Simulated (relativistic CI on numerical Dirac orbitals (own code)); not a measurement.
Method of calculation: Dirac-Coulomb-Breit CI, KLI orbitals optimised for each configuration, model QED, unscaled Slater integrals (own radial code, finite nucleus).

The strongest absorption lines from the ground level of an ion, among the configurations computed and to levels below about 25400 eV (vacuum wavelength in nm, gf): 0.04894 (0.036), 0.04936 (0.025), 0.05396 (0.082), 0.05496 (0.063), 0.06928 (0.27), 0.07341 (0.27), 0.34110 (0.36), 4.7080 (0.01).

Q: Which ion is it?
A. Tl78+
B. Ra85+
C. W71+
D. Ra83+

A: B. Ra85+ has 3 electrons and the ground level 2s ²S1/2; the strongest line goes to 2p ²P°3/2. The pattern of lines fixes the number of electrons, and along that sequence the line energies rise steadily with the charge (about as its square where n changes within one kind of shell, about linearly where n is kept but much faster in heavy ions where fine structure, which grows about as Z⁴, sets the gap, and irregularly where shells cross), which fixes Z. Configurations outside the model, such as inner-shell arrays, can give stronger lines. At this charge energies of transitions that change n are usually good to better than 1 %, and those within a shell (Δn = 0) to a few per cent.

Cost: the run behind this took 0.71 s of wall time on one thread (processor not recorded).
